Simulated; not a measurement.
Reactions of `C[SiH2]OC(F)(F)F`.

Program: an electronic-structure code. Geometries: PBE0-D4/def2-TZVP. ΔE: electronic, gas phase. CCSD(T)/CBS is the MP2 limit (def2-TZVPP, def2-QZVPP) plus CCSD(T) − MP2 in def2-TZVPP, frozen cores. This one scheme is used for every species, atoms too. Open shells (•) are unrestricted, without spin–orbit coupling. Spin–orbit coupling would lower the free atoms: a little for C, F, O, Si. def2 core potentials past Kr. Bonds to Sc, Sn are less sure, by a few kJ/mol each and by 10 to 20 or more in all where they break to atoms, as the def2 sets lack core-valence functions. Scalar relativity is left out up to krypton. One conformer a species, not always the lowest.

Order these by ΔE at CCSD(T)/CBS, lowest first. (An estimate is asked.)
A. `C[SiH2]OC(F)(F)F` + `CNC` → `C[SiH2]N(C)C` + `OC(F)(F)F`
B. `C[SiH2]OC(F)(F)F` + `[NH2][Sc]([OH])[OH]` → `FC(F)(F)O[SiH3]` + `C[O][Sc]([NH2])[OH]`
C. `C[SiH2]OC(F)(F)F` → 2 C• + 3 F• + 5 H• + O• + Si•
D. `C[SiH2]OC(F)(F)F` + `[OH][SnH]([F])[F]` → `[F][SnH]([F])[O]C(F)(F)F` + `C[SiH2]O`
E. `C[SiH2]OC(F)(F)F` → `[CH2]` (triplet) + `FC(F)(F)O[SiH3]`
F. `C[SiH2]OC(F)(F)F` + `CCS` → `CCS[SiH2]C` + `OC(F)(F)F`
G. `C[SiH2]OC(F)(F)F` → `OC(F)(F)F` + `C[SiH]`

D (+0.07 eV), F (+0.37 eV), A (+0.50 eV), B (+1.08 eV), G (+3.43 eV), E (+5.06 eV), C (+48.08 eV).

Largest T1 diagnostic: 0.016, for `[NH2][Sc]([OH])[OH]`.

Wall times of runs on species here: PBE0-D4/def2-TZVP vibrational analysis (11 runs), 1.9 s to 2.3 min each. They ran on 2 to 4 threads of various AMD EPYC, Arm Neoverse and Intel Xeon processors (where recorded), plus one NVIDIA H100 GPU for 2 of the runs. Some shared hosts and GPUs; development build.
